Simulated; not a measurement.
Input (RI-MP2/def2-QZVPPD): A basis named .json is the Basis Set Exchange file of that set.

Input:
```yaml
crystal:
  periodic: [false, false, false]
  atoms:
    - {symbol: In, position_ang: [-0.00000000, -0.00000000, -0.61884241]}
    - {symbol: Cl, position_ang: [0.00000000, 0.00000000, 1.78372224]}
basis:
  gaussian:
    orbitals: def2-QZVPPD.json
    fitting: {mean_field: def2-universal-jkfit, correlation: def2-QZVPPD-RIFIT.json}
total_charge: 1
magnetization: {spin_polarized: true, initial_magnetization: 1}
correlation: {method: mp2, electrons: outside_noble_gas}
```

Output:

```
WARN dft: RAYON_NUM_THREADS=1 ignored (pool sized by the plan → 1); use --threads N
Functional definition: HF
integrals: 0.10 GiB planned
346 factors; integrals over basis functions are off by at most 1.5e0 eV
475 factors; integrals over basis functions are off by at most 7.5e-1 eV
mean field: 0.39 GiB planned
mean field evaluation 1: about -17642.4137 eV, gradient 2.7e1 eV
mean field evaluation 2: about -17645.2802 eV, gradient 1.9e1 eV
mean field evaluation 4: about -17646.9045 eV, gradient 1.2e0 eV
mean field evaluation 8: about -17646.9440 eV, gradient 1.5e-5 eV
mean field evaluation 16: about -17645.9000 eV, gradient 9.0e-1 eV
mean field evaluation 32: about -17646.8112 eV, gradient 2.4e0 eV
mean field -17646.94400568 eV, -648.5132306805 hartree, gradient 2.9e-6 eV, S^2 0.793636; 5 other end points of the search recorded, 0 dependent functions left out
14 core orbitals not correlated
reference -17646.94400568 eV, -648.5132306805 hartree; 5, 4 occupied and 148, 149 virtual orbitals, 475 factors
second order -6.24080389 eV of doubles, -0.00000000 eV of singles
Total energy: -17653.18480957 eV, -648.7425759933 hartree
```
